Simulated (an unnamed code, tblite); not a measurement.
Cost and result up the ladder for Mo(C6H5F)(CO)3 (C₉H₅FMoO₃) (19 atoms). Total charge 0; singlet. Geometry: PBE-D4/def2-SVP.

```xyz
19

Mo   -0.257   -0.147   -0.639
C     1.212    1.227    0.599
F     2.001    2.213    0.155
C    -0.108    1.547    1.023
C    -0.937    0.483    1.499
C    -0.433   -0.847    1.616
C     0.880   -1.136    1.138
C     1.735   -0.095    0.656
H    -0.464    2.583    0.963
H    -1.968    0.706    1.810
H    -1.073   -1.652    1.999
H     1.259   -2.168    1.169
H     2.762   -0.290    0.322
C     0.272    0.825   -2.275
O     0.613    1.427   -3.215
C    -2.123   -0.047   -1.273
O    -3.239    0.015   -1.614
C    -0.114   -1.819   -1.674
O    -0.017   -2.826   -2.259
```

The unnamed code on 2 threads of AMD EPYC 7R13 on a shared host and a share (18 GiB) of an NVIDIA H100 80GB HBM3; xTB runs through tblite. Times are rough, summed over both states, and most runs start from the orbitals of an earlier one. r2SCAN0-D4/def2-TZVP serves as the yardstick here, not as an exact answer. The other state is a doublet.

In the def2 sets Mo takes a core potential; there is no spin–orbit coupling. The xTB rows come from tblite. B3LYP takes the VWN-RPA correlation. Single mean-field runs in def2-TZVP are fitted with def2-universal-jkfit. HOMO above LUMO, or a gap near zero within one spin, warns that the state may not be the lowest or that an electron is smeared out.

Raw xTB energies of ions are shifted by several eV.

| level | functions | wall time | vertical IE (eV) | difference from r2SCAN0-D4/def2-TZVP (eV) | remarks |
| --- | --- | --- | --- | --- | --- |
| GFN1-xTB | 71 | – | 13.96 | 6.22 | – |
| GFN2-xTB | 66 | – | 12.64 | 4.90 | – |
| LDA (SPW92)/def2-TZVP | 473 | 9.2 s | 8.15 | 0.41 | gap within one spin near zero (+1 doublet) |
| B3LYP-D4/def2-TZVP | 473 | 9.2 s | 7.83 | 0.09 | – |
| PBE-D4/def2-TZVP (with forces) | 473 | 11 s | 7.85 | 0.11 | – |
| r2SCAN-D4/def2-TZVP | 473 | 12 s | 7.81 | 0.06 | – |
| r2SCAN0-D4/def2-TZVP | 473 | 15 s | 7.74 | 0.00 | – |
| PBE0-D4/def2-TZVP (with forces) | 473 | 15 s | 7.77 | 0.02 | – |
